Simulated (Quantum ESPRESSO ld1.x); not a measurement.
Species: U III. Configuration: [Rn] 5f4. All-electron calculation, scalar-relativistic Kohn-Sham, LDA (Slater exchange, Perdew-Zunger correlation), spin-polarised, spherical densities, point nucleus; open shells are filled with parallel spins first. Program: ld1.x of Quantum ESPRESSO 7.5.

X-ray form factor f0, the Fourier transform of the density (f0(0) = 90):

sin(theta)/lambda (1/angstrom),f0 (electrons)
0.05,88.953
0.1,86.075
0.15,82.001
0.2,77.430
0.25,72.884
0.3,68.649
0.4,61.363
0.5,55.356
0.6,50.207
0.8,41.794
1,35.387
1.25,29.202
1.5,24.281
2,17.606

Run time: the run behind this took 0.91 s (wall time) on one thread (processor not recorded).
